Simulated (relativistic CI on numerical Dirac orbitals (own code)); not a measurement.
# Inner-shell lines of Cs XXI

These numbers are calculated, not measured: Dirac-Coulomb-Breit CI, orbitals from a KLI potential per configuration, QED by a radiative potential, valence Slater integrals scaled by 0.85 (own radial code, finite nucleus).

Configuration list (outside the closed core 1s2 2s2 3s2 3p6 3d10): 2p⁶4s²4p⁵, 2p⁵4s²4p⁵4d, 2p⁵4s²4p⁵5s, 2p⁵4s²4p⁵5d, 2p⁵4s4p⁶4d, 2p⁵4s4p⁶5d, 2p⁵4s4p⁶5s. Levels of other configurations are missing.

The table holds the strongest lines. The upper levels have an inner-shell vacancy. Auger decay, open to those above the ionisation limit, is not computed, and radiative decays to configurations outside the model are missing too. Absolute energies can be off by a few tenths of a per cent, so close lines can change order. LS names give the leading component, which can be well under half, for lower levels too. Brackets number the levels in order of energy.

| λ (Å) | Upper | Lower | A (s⁻¹) | gA (s⁻¹) |
| --- | --- | --- | --- | --- |
| 2.46417 | 2p⁵4s²4p⁵4d ²P1/2 [14] | 2p⁶4s²4p⁵ ²P°3/2 [1] | 1.19e+13 | 2.38e+13 |
| 2.46213 | 2p⁵4s²4p⁵4d ²P1/2 [21] | 2p⁶4s²4p⁵ ²P°3/2 [1] | 4.76e+13 | 9.53e+13 |
| 2.46143 | 2p⁵4s²4p⁵4d ²D5/2 [24] | 2p⁶4s²4p⁵ ²P°3/2 [1] | 8.96e+13 | 5.37e+14 |
| 2.46112 | 2p⁵4s²4p⁵4d ²P1/2 [40] | 2p⁶4s²4p⁵ ²P°1/2 [2] | 9.61e+13 | 1.92e+14 |
| 2.46045 | 2p⁵4s²4p⁵4d ²D3/2 [41] | 2p⁶4s²4p⁵ ²P°1/2 [2] | 1.02e+14 | 4.09e+14 |
| 2.4604 | 2p⁵4s²4p⁵4d ²P3/2 [25] | 2p⁶4s²4p⁵ ²P°3/2 [1] | 9.22e+13 | 3.69e+14 |
| 2.46024 | 2p⁵4s²4p⁵4d ²D5/2 [26] | 2p⁶4s²4p⁵ ²P°3/2 [1] | 1.27e+13 | 7.64e+13 |
| 2.45921 | 2p⁵4s²4p⁵4d ⁴P1/2 [27] | 2p⁶4s²4p⁵ ²P°3/2 [1] | 2.70e+13 | 5.40e+13 |
| 2.45663 | 2p⁵4s²4p⁵4d ²S1/2 [43] | 2p⁶4s²4p⁵ ²P°1/2 [2] | 1.11e+13 | 2.22e+13 |
| 2.44812 | 2p⁵4s²4p⁵4d ²S1/2 [43] | 2p⁶4s²4p⁵ ²P°3/2 [1] | 1.51e+13 | 3.01e+13 |
| 2.35167 | 2p⁵4s²4p⁵5d ²D5/2 [84] | 2p⁶4s²4p⁵ ²P°3/2 [1] | 1.34e+13 | 8.03e+13 |
| 2.35155 | 2p⁵4s²4p⁵5d ²P1/2 [86] | 2p⁶4s²4p⁵ ²P°3/2 [1] | 2.56e+13 | 5.12e+13 |
| 2.35139 | 2p⁵4s²4p⁵5d ²P3/2 [89] | 2p⁶4s²4p⁵ ²P°3/2 [1] | 1.60e+13 | 6.41e+13 |
| 2.3507 | 2p⁵4s²4p⁵5d ²P1/2 [93] | 2p⁶4s²4p⁵ ²P°3/2 [1] | 1.06e+13 | 2.12e+13 |
| 2.35051 | 2p⁵4s²4p⁵5d ²D3/2 [94] | 2p⁶4s²4p⁵ ²P°3/2 [1] | 1.24e+13 | 4.96e+13 |
| 2.35031 | 2p⁵4s²4p⁵5d ²D5/2 [95] | 2p⁶4s²4p⁵ ²P°3/2 [1] | 2.13e+13 | 1.28e+14 |
| 2.35031 | 2p⁵4s²4p⁵5d ²P1/2 [115] | 2p⁶4s²4p⁵ ²P°1/2 [2] | 4.31e+13 | 8.62e+13 |
| 2.3503 | 2p⁵4s²4p⁵5d ²D3/2 [116] | 2p⁶4s²4p⁵ ²P°1/2 [2] | 4.26e+13 | 1.70e+14 |
| 2.34996 | 2p⁵4s²4p⁵5d ²D3/2 [96] | 2p⁶4s²4p⁵ ²P°3/2 [1] | 1.24e+13 | 4.98e+13 |
| 2.30735 | 2p⁵4s²4p⁵4d ²P1/2 [146] | 2p⁶4s²4p⁵ ²P°1/2 [2] | 2.03e+13 | 4.07e+13 |
| 2.30532 | 2p⁵4s²4p⁵4d ⁴P1/2 [134] | 2p⁶4s²4p⁵ ²P°3/2 [1] | 5.13e+13 | 1.03e+14 |
| 2.30428 | 2p⁵4s²4p⁵4d ⁴P3/2 [137] | 2p⁶4s²4p⁵ ²P°3/2 [1] | 2.79e+13 | 1.12e+14 |
| 2.30403 | 2p⁵4s²4p⁵4d ²D5/2 [139] | 2p⁶4s²4p⁵ ²P°3/2 [1] | 5.11e+13 | 3.07e+14 |
| 2.30373 | 2p⁵4s²4p⁵4d ²D3/2 [150] | 2p⁶4s²4p⁵ ²P°1/2 [2] | 5.75e+13 | 2.30e+14 |
| 2.30355 | 2p⁵4s²4p⁵4d ²F5/2 [141] | 2p⁶4s²4p⁵ ²P°3/2 [1] | 8.74e+12 | 5.24e+13 |
| 2.30343 | 2p⁵4s²4p⁵4d ²D3/2 [142] | 2p⁶4s²4p⁵ ²P°3/2 [1] | 2.78e+13 | 1.11e+14 |
| 2.29785 | 2p⁵4s²4p⁵4d ²P1/2 [154] | 2p⁶4s²4p⁵ ²P°1/2 [2] | 4.22e+13 | 8.45e+13 |
| 2.20618 | 2p⁵4s²4p⁵5d ⁴P1/2 [173] | 2p⁶4s²4p⁵ ²P°3/2 [1] | 1.88e+13 | 3.77e+13 |
| 2.20615 | 2p⁵4s²4p⁵5d ²D3/2 [189] | 2p⁶4s²4p⁵ ²P°1/2 [2] | 1.53e+13 | 6.14e+13 |
| 2.20609 | 2p⁵4s²4p⁵5d ⁴F5/2 [174] | 2p⁶4s²4p⁵ ²P°3/2 [1] | 6.68e+12 | 4.01e+13 |
| 2.20586 | 2p⁵4s²4p⁵5d ²P1/2 [193] | 2p⁶4s²4p⁵ ²P°1/2 [2] | 2.53e+13 | 5.07e+13 |
| 2.2058 | 2p⁵4s²4p⁵5d ²D5/2 [176] | 2p⁶4s²4p⁵ ²P°3/2 [1] | 1.58e+13 | 9.47e+13 |
| 2.20577 | 2p⁵4s²4p⁵5d ⁴P3/2 [177] | 2p⁶4s²4p⁵ ²P°3/2 [1] | 1.25e+13 | 5.01e+13 |
| 2.20551 | 2p⁵4s²4p⁵5d ²D3/2 [179] | 2p⁶4s²4p⁵ ²P°3/2 [1] | 6.17e+12 | 2.47e+13 |
| 2.20458 | 2p⁵4s²4p⁵5d ²D3/2 [194] | 2p⁶4s²4p⁵ ²P°1/2 [2] | 9.17e+12 | 3.67e+13 |

The calculation behind this took 0.73 s of wall time on one thread (processor not recorded).
